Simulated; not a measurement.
All-electron atom: the tungsten ion W+ in [Kr] 4d10 4f14 5s2 5p4 5d4 6s1 6d2 (not the ground configuration). All-electron calculation, scalar-relativistic Kohn-Sham, revPBE, spin-unpolarised, spherical densities, point nucleus. Program: a radial shooting solver on a logarithmic mesh with Libxc functionals.

Radial electron density D(r) = 4 pi r^2 rho(r):

r (bohr),D(r) (e/bohr)
0.0011,8.938
0.001515,14.39
0.002086,22.63
0.002872,34.46
0.003988,50.66
0.005491,69.38
0.007562,87.57
0.01041,99.47
0.01434,100.1
0.01975,92.26
0.0272,91.33
0.03746,111.0
0.05158,134.6
0.07104,126.5
0.09783,105.1
0.1358,118.9
0.187,114.4
0.2575,69.89
0.3547,70.52
0.4884,69.95
0.6726,36.59
0.9263,18.14
1.276,10.54
1.757,4.599
2.419,1.677
3.358,0.6971
4.625,0.5542
6.369,0.3110
8.771,0.06144
12.08,0.003623

D(r) has 4 maxima, at r = 0.0124, 0.0568, 0.157, 0.420 bohr, and minima at 0.0239, 0.102, 0.295 bohr, inside which lie 1.91, 11.05, 29.86 electrons.

Timing: the calculation behind this took 0.24 s (wall time) on one thread of Arm Neoverse N1. The host was shared with other jobs.
